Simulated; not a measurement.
Reactions of C2HAlClF (`C#[C][Al]([F])[Cl]`).

Calculated with an electronic-structure code (gas phase, PBE0-D4/def2-TZVP geometries, no zero-point term in ΔE). CCSD(T)/CBS adds triple-zeta CCSD(T) − MP2 to the extrapolated MP2 energy (def2 sets, frozen cores). This one scheme is used for every species. Functionals use def2-TZVPP. Elements past krypton have def2 core potentials. For Ge, In, Na, Nb, Se, Sn outer-core shells are correlated without core-valence functions, which leaves a few kJ/mol of doubt a bond. Scalar relativity is left out up to krypton. Each species was taken in one conformer, which may not be the lowest.

```
                                                                                                                                           reaction  ωB97X-V (kJ/mol)
                                                              `C#[C][Al]([F])[Cl]` + `O=C=[N][SnH2][F]` → `O=C=[N][Al]([F])[Cl]` + `C#[C][SnH2][F]`               -42
                                                                            `C#[C][Al]([F])[Cl]` + `[CH3][Na]` → `C#[C][Al]([CH3])[F]` + `[Na][Cl]`              -132
`C#[C][Al]([F])[Cl]` + `FC(F)(F)C1=CC(C(F)(F)F)=[O+][In-]([F])([F])[O]1` → `FC(F)(F)C1=CC(C(F)(F)F)=[O+][Al-]([F])([Cl])[O]1` + `C#[C][In]([F])[F]`              -102
                                                                                         `C#[C][Al]([F])[Cl]` + CH₃OH → `C[O][Al]([F])[Cl]` + `C#C`               -71
                                                                           `C#[C][Al]([F])[Cl]` + `OC[SiH2]S` → `[F][Al]([SH])[Cl]` + `C#C[SiH2]CO`               -28
                                                `C#[C][Al]([F])[Cl]` + `[CH3][Nb]([F])([F])=[S]` → `C#[C][Al]([F])[F]` + `[CH3][Nb]([F])(=[S])[Cl]`                -6
                                                                `C#[C][Al]([F])[Cl]` + `CC(C)O[SiH](F)F` → `CC(C)[O][Al]([F])[Cl]` + `C#C[SiH](F)F`                10
                                                                                           `C#[C][Al]([F])[Cl]` + H₂O → `[OH][Al]([F])[Cl]` + `C#C`               -74
                                                                            `C#[C][Al]([F])[Cl]` + `[SeH][SeH]` → `[F][Al]([Cl])[SeH]` + `C#C[SeH]`               -16
                                                                  `C#[C][Al]([F])[Cl]` + `O=C(O)[CH2][GeH3]` → `[F][Al]([Cl])[GeH3]` + `C#CCC(=O)O`                44
```

(1) Give the CCSD(T)/CBS values in the same order. (An estimate is asked.)

Largest T1 diagnostic: 0.023, for `[CH3][Nb]([F])([F])=[S]`.

Results:

(1) The calculation gave: -41, -125, -90, -69, -29, -23, 10, -70, -16, 52 kJ/mol.

Wall times of runs on species here (2 to 17 atoms): PBE0-D4/def2-TZVPP single point (30 runs), 0.2 to 6.5 s each on 2 to 11 threads, plus one NVIDIA H100 GPU for 4 of the runs; wB97X-V/def2-TZVPP single point (30 runs), 0.5 to 15 s each on 2 to 11 threads, plus one NVIDIA H100 GPU for 4 of the runs; PBE0-D4/def2-TZVP relaxation (30 runs), 0.8 to 58 s each on 2 to 11 threads, plus one NVIDIA H100 GPU for 5 of the runs; CCSD(T)/def2-TZVPP single point (30 runs), 0.3 s to 4.5 min each on 2 to 11 threads, plus one NVIDIA H100 GPU for 6 of the runs; PBE0-D4/def2-TZVP vibrational analysis (25 runs), 0.8 s to 3.2 min each on 2 to 4 threads, plus one NVIDIA H100 GPU for one of the runs. They ran on various AMD EPYC and Arm Neoverse processors (where recorded). Some hosts and some GPUs were shared with other jobs. The program was a development build.
